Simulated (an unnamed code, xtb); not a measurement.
CH2Al2ClF: which of two structures lies lower

Structure I is `[F][Al]1[CH2][Al]1[Cl]`, a singlet and structure II is a singlet given by its coordinates. Both are isolated molecules in the gas phase, relaxed with B3LYP/6-31G*.

I (Å):

```xyz
7

C    -0.3553    0.9967   -0.5254
Al   -0.7050   -0.2163    1.0084
Al    1.4471    0.3978    0.0116
Cl   -2.3777   -1.3587    1.6557
F     2.9266    0.2469   -0.7264
H    -0.3519    1.9499    0.0611
H    -0.8556    1.1756   -1.4831
```

II (Å):

```yaml
atoms:
  - { symbol: C, position_ang: [-0.7822, -0.5105, -0.8369] }
  - { symbol: Al, position_ang: [0.6709, -0.7548, 0.2538] }
  - { symbol: Al, position_ang: [-0.8358, 1.3197, -0.7529] }
  - { symbol: Cl, position_ang: [0.9815, 1.5854, 0.6498] }
  - { symbol: F, position_ang: [-1.5099, 2.7701, -1.1675] }
  - { symbol: H, position_ang: [-1.4164, -1.2113, -1.3678] }
  - { symbol: H, position_ang: [1.7706, -1.5635, 1.0368] }
```

Close contacts (Å): C1–Al2 1.83, C1–Al3 1.83, Al2–Al3 2.75, Al2–Cl4 2.39, Al3–Cl4 2.31, Al3–F5 1.65, C1–H6 1.08, Al2–H7 1.57.

Energies in hartree; the thermal terms are from B3LYP/6-31G* harmonic frequencies (ideal gas, rigid rotor, one conformer each, 298.15 K, 1 atm) and include the zero-point energy:

```
                               I            II
E, CCSD(T)/def2-SVP  −1082.115494  −1082.125836
    E, MP2/def2-SVP  −1082.063478  −1082.077294
  E, MP2/def2-TZVPP  −1082.744356  −1082.757548
  zero-point energy      0.028825      0.026217
       H(298 K) − E      0.037036      0.034136
       G(298 K) − E     −0.004364     −0.005557
```

Correct the CCSD(T) difference for the basis set by the MP2 change, then work out ΔE, ΔE₀, ΔH and ΔG for I → II in kJ/mol (1 Eh = 2625.50 kJ/mol) and the equilibrium ratio [II]/[I].

1. Differences II − I: CCSD(T) −0.010342, MP2 in the small set −0.013816, MP2 in the large set −0.013192 Eh.
2. ΔE = −0.010342 + (−0.013192 − (−0.013816)) = −0.009718 Eh = −25.51 kJ/mol.
3. ΔE₀ = ΔE + ΔZPE = −0.009718 + (−0.002608) Eh = −32.36 kJ/mol.
4. ΔH = ΔE + (−0.002900) Eh = −33.13 kJ/mol.
5. ΔG = ΔE + (−0.001193) Eh = −28.65 kJ/mol, so ΔS = (ΔH − ΔG)/T = −15.0 J/(mol K).
6. kT = 0.9442 mEh, so K = [II]/[I] = exp(−ΔG/kT) = exp(+11.56) ≈ 1.0 × 10^5.

Structure II is favoured at this temperature. An error of 4 kJ/mol in ΔG would change K by a factor of 5. GFN2-xTB, r2SCAN-D4/def2-SVP gave ΔE the other sign. Mirror images and further conformers aren't counted.

Other levels gave ΔE = +27.5 (GFN2-xTB); −75.0 (HF/STO-3G, GFN2-xTB geometries); +8.3 (r2SCAN-D4/def2-SVP, GFN2-xTB geometries); −7.2 (B3LYP/6-31G*); −29.0 (HF/def2-SVP); −36.3 (MP2/def2-SVP); −27.2 (CCSD(T)/def2-SVP) kJ/mol. The correlated steps freeze 17 core orbitals. Programs: unnamed code, xtb 6.7.1.

Wall times with 7 atoms in the input: unnamed code (12 runs), 0.7 s to 4.5 min each. They ran on one thread of Intel Xeon at 2.5 GHz (Skylake/Cascade Lake). The hosts were shared, and the unnamed code was a development build.
